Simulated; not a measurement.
Computed with an electronic-structure code on PBE0-D4/def2-TZVP structures; ΔE is electronic, products minus reactants. CBS: MP2 limit from def2 TZ/QZ plus the TZ coupled-cluster correction, frozen cores. This one scheme is used for every species. DFT in def2-TZVPP. Each species was taken in one conformer, which may not be the lowest. Close contacts that the SMILES don't draw, and that count in the energies: O···B 1.68 Å in `BCO`.

Consider the ligand exchange at the Si–O bond: `BCO[SiH2][AlH2]` + NH₃ → `N[SiH2][AlH2]` + `BCO`.

| species | PBE0 energy (Eh) |
| --- | --- |
| `BCO[SiH2][AlH2]` | -674.54321 |
| NH₃ | -56.51575 |
| `N[SiH2][AlH2]` | -590.01302 |
| `BCO` | -141.03501 |

Q: Work out ΔE.

A: ΔE = (-590.01302) + (-141.03501) − (-674.54321) − (-56.51575) = 0.01093 Eh = +6.9 kcal/mol. CCSD(T)/CBS gives +9.1 kcal/mol.

Largest T1 diagnostic among the species: 0.012.

From PBE to PBE0 (25 % exact exchange), in def2-TZVPP and without D4, ΔE moves by +1.1 kcal/mol. The D4 term adds +1.3 kcal/mol with B3LYP and +0.8 kcal/mol with PBE0; it sums over pairs of atoms, weighted by their polarisabilities, and B3LYP, whose exchange is more repulsive, gets the larger term.

B3LYP here is the variant with VWN-RPA as its local correlation; programs differ in this.

Wall times of runs on species here (4 to 13 atoms): PBE0-D4/def2-TZVPP single point (4 runs), 0.46 to 4.1 s each on 2 to 4 threads; PBE0-D4/def2-TZVP vibrational analysis (3 runs), 7.5 to 69 s each on 2 threads. They ran on various AMD EPYC and Arm Neoverse processors. The hosts were shared, so the times are rough. The program was a development build.
